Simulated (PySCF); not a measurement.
## CoCl(CO)4: computed shieldings and shifts

CoCl(CO)4, C4ClCoO4.

Bonds: Co1-Cl2 2.261 Å, Co1-C3 1.763 Å, Co1-C5 1.821 Å, Co1-C7 1.820 Å, Co1-C9 1.818 Å, C3-O4 1.136 Å, C5-O6 1.135 Å, C7-O8 1.135 Å, C9-O10 1.135 Å.

GIAO calculations in PySCF 2.14 on the PBE0-D3(BJ)/def2-SVP structure: isolated species, non-relativistic, equivalent atoms averaged; basis pcSseg-1 (pcSseg-2 on Co).

Question: Give the isotropic shieldings (ppm) with B3LYP, PBE, PBE0.

Answer: 
| atoms | environment | B3LYP | PBE | PBE0 |
| --- | --- | --- | --- | --- |
| Co1 | Co bonded to 4 C, Cl | -4549 | -3070 | -4894 |
| Cl2 | chlorine bonded to Co | 1497 | 1311 | 1557 |
| O4/O6/O8/O10 | oxygen bonded to C | -104.4 | -88.9 | -104.9 |
| C3/C5/C7/C9 | carbon bonded to Co, O | -39.8 | -24.8 | -36.1 |
| HOMO–LUMO gap (eV) | – | 4.56 | 2.29 | 5.15 |

Question: And the chemical shifts, against references computed in the same way?

Answer: 
```
       atoms  nucleus, reference  B3LYP    PBE   PBE0
         Cl2           35Cl, HCl   -566   -377   -613
O4/O6/O8/O10            17O, H2O  438.4  423.5  439.4
 C3/C5/C7/C9            13C, TMS  219.0  204.8  220.6
```

Question: Which part of the shielding of Co1 depends on the functional?

Answer: Diamagnetic: B3LYP 2170, PBE 2172, PBE0 2171 ppm; paramagnetic: B3LYP -6719, PBE -5241, PBE0 -7065 ppm. The diamagnetic part, set mainly by inner electrons, hardly moves; the paramagnetic part goes with low-lying magnetically allowed excitations and carries the spread.

The averaged C atoms aren't alike in the static structure (σ from -61 to -33 ppm); the average presumes fast exchange among these sites. Unscaled 17O shifts of doubly bonded oxygen tend to come out too high, by tens of ppm or more. Experimental scales use liquid or dissolved standards, which lie at an offset from isolated H2O (liquid H2O: subtract about 36 ppm).

Wall time of the runs with 10 atoms in the input: B3LYP/pcSseg-1 Co:pcSseg-2 NMR shielding, 46 s; PBE0/pcSseg-1 Co:pcSseg-2 NMR shielding, 59 s; PBE/pcSseg-1 Co:pcSseg-2 NMR shielding, 1.7 min. They ran on one thread of Intel Xeon 6975P-C. This isn't a like-for-like benchmark. The hosts were shared, so the times are rough.
